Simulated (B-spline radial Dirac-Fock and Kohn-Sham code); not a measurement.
**X-ray lines that fill the K vacancy in Es**

System: neutral einsteinium, [Rn] 5f9 6d2 7s2 (an excited configuration).

Model: independent-particle radiative and Coulomb Auger rates from relativistic LDA hole-state orbitals, with Dirac-Fock energies. Program: a B-spline atomic structure program.

| line | multipole | energy (eV) | rate (s⁻¹) | share (%) |
| --- | --- | --- | --- | --- |
| K-L1 | M1 | 111599.7 | 3.73e+14 | 0.202 |
| K-L2 | E1 | 112527.7 | 5.61e+16 | 30.4 |
| K-L3 | E1 | 118009.0 | 8.66e+16 | 46.9 |
| K-M1 | M1 | 131402.4 | 1.21e+14 | 0.0653 |
| K-M2 | E1 | 131824.4 | 9.98e+15 | 5.40 |
| K-M3 | E1 | 133121.7 | 2.00e+16 | 10.8 |
| K-M4 | E2 | 133772.0 | 4.15e+14 | 0.224 |
| K-M5 | E2 | 134020.4 | 4.52e+14 | 0.244 |
| K-N1 | M1 | 136502.3 | 3.63e+13 | 0.0196 |
| K-N2 | E1 | 136697.6 | 2.55e+15 | 1.38 |
| K-N3 | E1 | 137051.1 | 5.38e+15 | 2.91 |
| K-N4 | E2 | 137357.9 | 1.29e+14 | 0.0697 |
| K-N5 | E2 | 137421.1 | 1.41e+14 | 0.0764 |
| K-O2 | E1 | 138034.3 | 6.61e+14 | 0.358 |
| K-O3 | E1 | 138123.7 | 1.39e+15 | 0.753 |
| K-O4 | E2 | 138245.7 | 2.99e+13 | 0.0162 |
| K-O5 | E2 | 138259.3 | 3.25e+13 | 0.0176 |
| K-P2 | E1 | 138361.6 | 1.21e+14 | 0.0657 |
| K-P3 | E1 | 138377.3 | 2.29e+14 | 0.124 |

The listed lines hold 100.0 % of the radiative rate. The radiative width is 122 eV in the length form and 125 eV in the velocity form; the two differ because the transition energies are not eigenvalue differences of the potential that gave the orbitals. Kα2/Kα1 is 0.648 and Kβ/Kα is 0.292.

Values without a named source are computed, but for edge energies of neutral atoms, which are taken from tables.
